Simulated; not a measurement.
The numbers below are computed, except where a source is named.
All-electron atom: Po69+ in [Ne] 3s2 3p3. Code: a radial shooting solver on a logarithmic mesh with Libxc functionals. Model: Dirac Kohn-Sham, PBE, spin-unpolarised, spherical densities, point nucleus; open shells are shared between the two j in proportion to 2j + 1.

Normalised radial functions P(r) = r R(r) (large component), r in bohr:

```
   r/bohr * 1s1/2, o 2s1/2, + 3s1/2 (the largest magnitude, 6.64, reaches the edge; | marks zero, & curves that meet)
0.0005973                             |+ o  *
0.0008225                             | +o    *
 0.001142                             | + o     *
 0.001572                             |  + o       *
 0.002165                             |  +  o         *
 0.003006                             |   +  o           *
  0.00414                             |   +   o             *
 0.005701                             |   +    o               *
 0.007914                             |   +    o                 *
   0.0109                             |  +   o                   *
  0.01501                             | + o                    *
  0.02083                            &|                   *
  0.02869                     o  +    |            *
  0.03951               o      +      |      *
  0.05485             o         +     |  *
  0.07554               o             +*
    0.104                     o       *      +
   0.1444                          o  *           +
   0.1989                            o*        +
   0.2739                             &   +
   0.3802                             &+
   0.5236                             &
```

1s1/2: eigenvalue -99180 eV, 0 radial nodes, <r> = 0.0155 bohr, 90 % of the charge inside 0.0285 bohr. 2s1/2: eigenvalue -22602 eV, 1 radial node at r = 0.0194 bohr, <r> = 0.0640 bohr, 90 % of the charge inside 0.100 bohr. 3s1/2: eigenvalue -9074.2 eV, 2 radial nodes at r = 0.0182, 0.0767 bohr, <r> = 0.156 bohr, 90 % of the charge inside 0.229 bohr.

Cost: the run behind this needed 0.1 s of wall time on one thread (processor not recorded).
